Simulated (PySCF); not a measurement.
[Er(CN)2]+ at several levels of theory

Computed with PySCF 2.14.0 (density fitting, no spin-orbit coupling) at the geometry relaxed with PBE0:

```xyz
5
[Er(CN)2]+ (singlet in the valence; each metal's 4f electrons, 11 of them, lie in its core potential, out of spins and levels)
Er    0.0000    0.0000   -0.5652
C     1.8323    0.0000    0.6967
N     2.8352    0.0000    1.2950
C    -1.8323    0.0000    0.6967
N    -2.8352    0.0000    1.2950
```

```csv
level,basis,state,HOMO (eV),gap (eV),charge on Er1 (e),population of f-type functions on Er1 (polarisation alone where 4f lies in the core),dipole about the centre of mass (D),largest force component (eV/Å)
PBE0,"Er lcecp-1-SVP with ECP57, C def2-SVP, N def2-SVP",singlet,-14.26,5.45,1.57,0.03,7.93,0.00
TPSSh,the same,singlet,-13.40,4.36,1.58,0.02,7.79,0.62
revPBE,the same,singlet,-12.55,3.09,1.44,0.02,7.29,1.73
```

In the lcecp rows the 4f levels are missing from HOMO and gap, and the state counts the valence alone.

Charges are Mulliken's, which hang on the basis. The relaxation used the grid (50, 194), these runs (75, 302) or, all-electron (x2c bases, spin-free X2C Hamiltonian), (99, 590).

What does PBE0 with Er lcecp-1-TZVP with ECP57, C def2-TZVP, N def2-TZVP give here?

state singlet, HOMO (eV) -14.23, gap (eV) 5.43, charge on Er1 (e) 1.85, population of f-type functions on Er1 (polarisation alone where 4f lies in the core) 0.02, dipole about the centre of mass (D) 8.04, largest force component (eV/Å) 0.77. Time: 9.1 s on 2 threads of Arm Neoverse V2 (shared host), from free ions and atoms.

In the first row's basis the gap widens with exact exchange: 3.1 eV for revPBE (none); 4.4 to 5.4 eV for TPSSh, PBE0 (a fixed share).

An lcecp potential fixes the number of 4f electrons, so in runs with it no electron can move into or out of that shell.
